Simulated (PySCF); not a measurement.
Someone meant to run PySCF with HF/def2-SV(P) on CClF (SMILES F[C]Cl), singlet, at a GFN2-xTB geometry.

Input for PySCF:
```python
from pyscf import gto, scf

mol = gto.Mole()
mol.atom = '''
    F    -1.46348443   -0.30712072    0.00275987
    C    -0.53985773    0.63598266    0.02854521
    Cl    0.96532390   -0.06187114   -0.01153588
'''
mol.basis = 'def2-sv(p)'
mol.verbose = 3
mol.unit = 'Bohr'
mol.build()

mf = scf.RHF(mol)
mf.kernel()
```

The log (banner, timings and long lists left out):

```
converged SCF energy = -592.097326486157
```

### Question
Find the mistake and give the fix.

### Answer
unit='Bohr' was typed over coordinates in ångström. The run ends without an error, but with the wrong result: -592.09733 Eh against -596.43757 Eh for the correct input (4.34 Eh). Signs: nuclear repulsion 165.04 Eh in place of 87.33 Eh. Mend: drop the unit.
```diff
 mol.basis = 'def2-sv(p)'
-mol.unit = 'Bohr'
 mol.build()
```
